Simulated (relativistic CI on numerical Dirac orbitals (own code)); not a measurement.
## Level scheme of Mt⁶⁰⁺

Method of calculation: Dirac-Coulomb-Breit CI, orbitals from a KLI potential per configuration, a model potential for QED, unscaled Slater integrals (own radial code, finite nucleus).

Configurations in the expansion (outside the closed core [Ar] 3d10): 4s2.4p6.4d10.4f3, 4s2.4p6.4d9.4f4, 4s2.4p6.4d10.4f2.5s, 4s2.4p5.4d10.4f4, 4s2.4p6.4d10.4f2.5p, 4s2.4p6.4d10.4f.5s2, 4s2.4p4.4d10.4f5, 4s.4p6.4d10.4f4, 4s2.4p6.4d9.4f3.5s, 4s2.4p6.4d10.4f.5s.5p, 4s2.4p6.4d10.4f2.5d, 4s2.4p6.4d9.4f2.5s2, 4s2.4p6.4d9.4f3.5p, 4s2.4p6.4d10.4f.5s.5d, 4s2.4p6.4d10.4f.5p2, 4s2.4p6.4d10.4f2.5f, 4p6.4d10.4f5, 4s2.4p6.4d10.4f2.5g, 4s2.4p6.4d10.4f.5p.5d, 4s2.4p5.4d10.4f3.5s, 4s2.4p6.4d10.4f2.6s, 4s2.4p5.4d10.4f2.5s2, 4s2.4p6.4d10.4f.5d2, 4s2.4p6.4d10.4f2.6p, 4s2.4p6.4d10.4f2.6d, 4s2.4p6.4d10.4f2.6g, 4s.4p6.4d10.4f2.5s2, 4s2.4p6.4d10.4f2.7s, 4p6.4d10.4f4.5s. Levels of other configurations are missing.

The lowest level is 4s2.4p6.4d10.4f3 4I°_9/2, with 55 % of that term; Hund's rules for 4s2.4p6.4d10.4f3 give 4I° with J = 9/2, in agreement.

```tsv
No.	Configuration	Term	J	E (cm⁻¹)	%	Lifetime (s)	jj configuration (%)
1	4s2.4p6.4d10.4f3	4I°	9/2	0	55		4f5/2^3 (99)
2	4s2.4p6.4d10.4f3	2D°	3/2	82641	45		4f5/2^3 (99)
3	4s2.4p6.4d10.4f3	2F°	5/2	136181	39	1.89e-02	4f5/2^3 (98)
4	4s2.4p6.4d10.4f3	4I°	11/2	290287	85	1.46e-06	4f5/2^2 4f7/2 (99)
5	4s2.4p6.4d10.4f3	2G°	9/2	331152	35	2.47e-06	4f5/2^2 4f7/2 (99)
6	4s2.4p6.4d10.4f3	2K°	13/2	361422	60	2.37e-04	4f5/2^2 4f7/2 (97)
7	4s2.4p6.4d10.4f3	4F°	5/2	364375	63	2.62e-06	4f5/2^2 4f7/2 (99)
8	4s2.4p6.4d10.4f3	2G°	7/2	367397	54	9.12e-06	4f5/2^2 4f7/2 (99)
9	4s2.4p6.4d10.4f3	4S°	3/2	367788	34	2.78e-06	4f5/2^2 4f7/2 (99)
10	4s2.4p6.4d10.4f3	2L°	15/2	397979	52	3.03e-03	4f5/2^2 4f7/2 (98)
11	4s2.4p6.4d10.4f3	4G°	7/2	407141	56	2.13e-06	4f5/2^2 4f7/2 (98)
12	4s2.4p6.4d10.4f3	4D°	5/2	429103	38	2.27e-06	4f5/2^2 4f7/2 (99)
13	4s2.4p6.4d10.4f3	4D°	1/2	429588	66	3.21e-06	4f5/2^2 4f7/2 (100)
14	4s2.4p6.4d10.4f3	4D°	3/2	430414	42	6.32e-06	4f5/2^2 4f7/2 (98)
15	4s2.4p6.4d10.4f3	2I°	11/2	431408	45	4.96e-05	4f5/2^2 4f7/2 (99)
16	4s2.4p6.4d10.4f3	2H°	9/2	465155	39	8.22e-05	4f5/2^2 4f7/2 (94)
17	4s2.4p6.4d10.4f3	2F°	7/2	592168	40	1.14e-05	4f5/2^2 4f7/2 (89)
18	4s2.4p6.4d10.4f3	4I°	13/2	611416	73	9.28e-07	4f5/2 4f7/2^2 (98)
19	4s2.4p6.4d10.4f3	2H°	9/2	655207	41	1.13e-06	4f5/2 4f7/2^2 (99)
20	4s2.4p6.4d10.4f3	4I°	15/2	665326	47	2.04e-06	4f5/2 4f7/2^2 (95)
21	4s2.4p6.4d10.4f3	2H°	11/2	667016	64	1.97e-06	4f5/2 4f7/2^2 (98)
22	4s2.4p6.4d10.4f3	4F°	7/2	670526	51	1.24e-06	4f5/2 4f7/2^2 (99)
23	4s2.4p6.4d10.4f3	4S°	3/2	682707	42	1.21e-06	4f5/2 4f7/2^2 (99)
24	4s2.4p6.4d10.4f3	2D°	5/2	707201	66	1.93e-06	4f5/2 4f7/2^2 (99)
25	4s2.4p6.4d10.4f3	4G°	9/2	708412	52	1.27e-06	4f5/2 4f7/2^2 (97)
26	4s2.4p6.4d10.4f3	2P°	1/2	728611	66	1.94e-06	4f5/2 4f7/2^2 (100)
27	4s2.4p6.4d10.4f3	2I°	11/2	728688	39	2.27e-06	4f5/2 4f7/2^2 (99)
28	4s2.4p6.4d10.4f3	2I°	13/2	732789	84	3.43e-06	4f5/2 4f7/2^2 (99)
29	4s2.4p6.4d10.4f3	2L°	17/2	741515	100	3.75e-06	4f5/2 4f7/2^2 (100)
30	4s2.4p6.4d10.4f3	2D°	3/2	752802	45	1.08e-06	4f5/2 4f7/2^2 (99)
```

Energies count from the lowest computed level; ° marks odd parity; lifetimes are radiative, by E1, M1, E2, M2 decay to levels of this space only; some are left blank where a channel outside the calculation adds to the decay or the decay crosses a small, uncertain gap. Filled j subshells are mostly left out of the jj labels.

The mean weight of the leading LS term, summed over parents, in these 30 levels is 54 %, and that of the leading jj configuration (from the same eigenvectors) 98 %, so jj coupling describes them better and the LS labels are nominal.

At this charge energies of transitions that change n are usually good to better than 1 %, and those within a shell (Δn = 0) to a few per cent.

LS names give the leading component of a level, which can be under half, so a name can repeat, a term be missing and a line seem to break the LS rules.

The calculation behind this took 16 s of wall time on one thread (processor not recorded).
